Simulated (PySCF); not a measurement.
**Electric field gradients and quadrupole coupling constants**

Compound: Ga(NMe3)H3, C₃H₁₂GaN.
Z-matrix (Å and degrees, PBE0-D3(BJ)/def2-SVP geometry), rows numbered from 1:
```
Ga
N   1  2.1511
C   2  1.4630  1  108.18
C   2  1.4632  1  108.17  3   119.95
C   2  1.4634  1  108.29  3  -120.07
H   3  1.1054  2  111.05  1  -179.70
H   3  1.0983  2  109.50  1    59.56
H   3  1.0985  2  109.51  1   -59.13
H   4  1.0984  2  109.52  1   -59.27
H   4  1.0983  2  109.52  1    59.48
H   4  1.1055  2  111.02  1  -179.88
H   5  1.0984  2  109.48  1   -59.33
H   5  1.0983  2  109.51  1    59.39
H   5  1.1054  2  111.02  1  -179.93
H   1  1.5859  2   98.66  3    61.14
H   1  1.5856  2   98.67  3   -58.92
H   1  1.5857  2   98.85  3  -179.04
```

Field gradients from the PBE0/pcSseg-1 (pcSseg-2 on Ga) density (PySCF, non-relativistic), principal values in atomic units, ordered |Vxx| ≤ |Vyy| ≤ |Vzz|:

| atom | Vxx | Vyy | Vzz |
| --- | --- | --- | --- |
| Ga1 | -1.2309 | -1.2374 | 2.4684 |
| N2 | 0.4170 | 0.4172 | -0.8343 |

Problem. Find the asymmetry η = (Vxx − Vyy)/Vzz and the couplings χ = eQV/h (234.96 MHz × Q in barn × V in au), with Q(69Ga) = 0.171 b, Q(14N) = 0.02044 b.

Solution. 
| atom | environment | nucleus | η | χzz (MHz) | χxx (MHz) | χyy (MHz) |
| --- | --- | --- | --- | --- | --- | --- |
| Ga1 | gallium bonded to N and 3 H | 69Ga | 0.00 | 99.18 | -49.46 | -49.72 |
| N2 | nitrogen bonded to 3 C and Ga | 14N | 0.00 | -4.007 | 2.003 | 2.004 |

The gradient is axial or nearly so (η below 0.05) at Ga1 and N2. 

Problem. What is Vzz at N2 in SI units (1 au = 9.71736 × 10²¹ V/m²)?

Solution. -0.8343 au = -8.107 × 10²¹ V/m².

Problem. What couplings would deuterons (Q(2H) = 0.00286 b) have in place of the hydrogens, at this geometry?

Solution. 
```tsv
atom	bonded to	bond length (Å)	Vzz (au)	η	χzz (kHz)
H6	C3	1.105	0.2779	0.07	187
H7	C3	1.098	0.2860	0.07	192
H8	C3	1.099	0.2857	0.07	192
H9	C4	1.098	0.2859	0.07	192
H10	C4	1.098	0.2860	0.07	192
H11	C4	1.105	0.2778	0.07	187
H12	C5	1.098	0.2858	0.07	192
H13	C5	1.098	0.2859	0.07	192
H14	C5	1.105	0.2779	0.07	187
H15	Ga1	1.586	0.1110	0.08	75
H16	Ga1	1.586	0.1111	0.08	75
H17	Ga1	1.586	0.1110	0.08	75
```

Isolated species at its PBE0-D3(BJ)/def2-SVP geometry, gas phase. The calculation is non-relativistic, for gallium too. With a basis this small, the couplings can be 20 % off.

These values come from a run that also computed NMR shieldings. The run took 1.7 min wall, 86 s CPU (with the writing of density and orbital grids) on Intel Xeon at 2.50 GHz, one thread, shared host with 64 logical CPUs at a one-minute load of 61, and the process peaked at 1.1 GiB of memory.
